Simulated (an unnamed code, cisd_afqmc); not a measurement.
System: SiO2, charge 0, singlet. SiO2 (dioxosilane, SMILES O=[Si]=O).
B3LYP-D3(BJ)/def2-TZVP minimum from the unnamed code:
```xyz
3

O      0.0000     0.0000    -1.5101
Si     0.0000     0.0000     0.0000
O      0.0000     0.0000     1.5101
```
Charge 0, spin multiplicity 1.

Atomisation energy term by term, kcal/mol (programs: unnamed code, cisd_afqmc). Radicals and triplets start from unrestricted determinants; spin-orbit coupling is neglected. Cores are frozen in correlated methods. Rows without X2C or -DK are non-relativistic. The Monte Carlo rows (phaseless AFQMC, CISD trial, step 0.005/hartree) carry one-sigma bars that omit the constraint's bias. Outlying blocks are dropped, and bars are widened where a walk drifts. Over all cases where full CI ran beside it in this data, AFQMC minus full CI had a median of +0.1 mEh and passed +0.4 mEh in a tenth of the cases. CBS(X,Y): correlation extrapolated as X^-3, Hartree-Fock from the larger set (Q,5: extrapolated as (X+1)exp(-9√X)). A bracket is a step between two methods taken in the basis named. 'core' is core correlation in cc-pwCVTZ (1s frozen past Ne), 'X2C' scalar relativity in cc-pVTZ-DK, both at CCSD(T). The T1 diagnostic of O2Si (O=[Si]=O, singlet) reaches 0.027 in the sets run.

```csv
term,basis,kcal/mol
Hartree-Fock,"CBS(cc-pV(Q+d)Z,cc-pV(5+d)Z)",156.25
CCSD correlation,"CBS(cc-pV(Q+d)Z,cc-pV(5+d)Z)",127.14
(T),"CBS(cc-pV(Q+d)Z,cc-pV(5+d)Z)",14.52
CCSDT(Q) - CCSD(T),cc-pV(T+d)Z,0.88
CCSDTQ - CCSDT(Q),cc-pV(D+d)Z,-0.42
core correlation,cc-pwCVTZ,0.49
scalar relativity,"X2C, cc-pVTZ-DK",-0.86
minus zero-point energy,"B3LYP-D3(BJ)/def2-TZVP, harmonic",-4.33
sum: D0,,293.7
```

The step beyond CCSD(T) by other levels: CCSDTQ in cc-pV(D+d)Z 1.56; AFQMC/CISD in cc-pV(D+d)Z 1.96 ± 0.75; CCSDT(Q) in cc-pV(D+d)Z 1.97; AFQMC/CISD in cc-pV(T+d)Z 1.22 ± 0.26 kcal/mol.
